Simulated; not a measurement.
Ionisation ladder of promethium, from Pm LI to Pm LXI. Each ion is in the ground configuration listed by NIST, and IE = E(next ion) - E(this ion), with E = 0 for the bare nucleus. All-electron calculation, non-relativistic Kohn-Sham, PBE, spin-polarised, spherical densities, point nucleus; open shells are filled with parallel spins first (spin-orbit coupling, left out, can overturn this in heavy ions); relativity is left out, which matters for an element this heavy. Program: a radial shooting solver on a logarithmic mesh with Libxc functionals.

| species | configuration | E (hartree) | IE, Delta-SCF (eV) | -e(HOMO) (eV) | HOMO | IE, NIST (eV) | kind | error (eV) |
|---|---|---|---|---|---|---|---|---|
| Pm LI | [Ne] 3s1 | -7078.8335 | 4269.6 | 4228.1 | 3s up | 4476 | theory | -206.4 |
| Pm LII | [Ne] | -6921.9295 | 10057.6 | 9931.1 | 2p | 10115 | theory | -57.4 |
| Pm LIII | [He] 2s2 2p5 | -6552.3196 | 10309.4 | 10183.9 | 2p down | 10378 | theory | -68.6 |
| Pm LIV | [He] 2s2 2p4 | -6173.4566 | 10556.9 | 10434.2 | 2p down | 10671 | theory | -114.1 |
| Pm LV | [He] 2s2 2p3 | -5785.4962 | 10894.2 | 10763.4 | 2p up | 10942 | theory | -47.8 |
| Pm LVI | [He] 2s2 2p2 | -5385.1401 | 11154.5 | 11024.8 | 2p up | 11819 | theory | -664.5 |
| Pm LVII | [He] 2s2 2p1 | -4975.2186 | 11410.2 | 11283.5 | 2p up | 12136 | theory | -725.8 |
| Pm LVIII | [He] 2s2 | -4555.9001 | 11765.2 | 11671.2 | 2s | 12532 | theory | -766.8 |
| Pm LIX | [He] 2s1 | -4123.5366 | 12008.1 | 11913.6 | 2s up | 12797.3 | theory | -789.2 |
| Pm LX | [He] | -3682.2483 | 49583 | 49207 | 1s | 52144.3 | theory | -2561.3 |
| Pm LXI | 1s1 | -1860.1067 | 50616 | 50237 | 1s up | 53346.3 | theory | -2730.2 |

Reference values: NIST Atomic Spectra Database (exp. = measured, semi-emp. = semi-empirical, theory = theoretical value adopted there). The ionisation energy per charge of the ion left behind rises most, in proportion, at Pm LX ([He]), from 203.53 to 826.38 eV. Relativity is left out here, which matters for elements this heavy. Open shells are spherical and high-spin; term and fine-structure splittings are not resolved.

Cost: 11 timed runs behind this took 0.04 to 3.8 s of wall time each (median 0.05 s), on one thread (processor not recorded).
